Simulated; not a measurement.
Values are calculated unless marked as measured or tabulated.
All-electron atom: neutral plutonium in [Rn] 5f6 7s2. Level of theory: Dirac Kohn-Sham, BLYP, spin-unpolarised, spherical densities, point nucleus; open shells fill j = l - 1/2 first (a radial shooting solver on a logarithmic mesh with Libxc functionals). Some entries of the table are withheld. Estimate them.

orbital  occ.  eigenvalue (eV)  r(max) (bohr)
1s1/2       2        -122111.9       0.007793
2s1/2       2        -22989.30        0.04692
2p1/2       2        -22176.03        0.03330
2p3/2       4        -17909.91        0.04250
3s1/2       2        -5840.546         0.1326
3p1/2       2              (1)         0.1226
3p3/2       4              (2)         0.1409
3d3/2       4        -3908.218         0.1081
3d5/2       6        -3710.234         0.1129
4s1/2       2        -1504.417         0.2948
4p1/2       2        -1337.730            (3)
4p3/2       4        -1077.159            (4)
4d3/2       4        -814.0902         0.3132
4d5/2       6        -766.5480         0.3232
4f5/2       6        -420.4002         0.2735
4f7/2       8        -407.7809         0.2778
5s1/2       2        -334.8206         0.6092
5p1/2       2        -269.1410         0.6256
5p3/2       4        -205.8337         0.6980
5d3/2       4              (5)         0.7505
5d5/2       6              (6)         0.7741
6s1/2       2         -48.2519          1.296
6p1/2       2         -29.4371          1.416
6p3/2       4         -19.6253          1.623
7s1/2       2          -3.7326          3.475
5f5/2       6          -1.8490         0.9866
5f7/2       0          -0.8624          1.008

Answer. 
(1) 3p1/2 eigenvalue (eV): -5472.281
(2) 3p3/2 eigenvalue (eV): -4483.649
(3) 4p1/2 r(max) (bohr): 0.2907
(4) 4p3/2 r(max) (bohr): 0.3258
(5) 5d3/2 eigenvalue (eV): -110.1880
(6) 5d5/2 eigenvalue (eV): -100.8001

Timing: the calculation behind this took 0.31 s of wall time on one thread (processor not recorded).
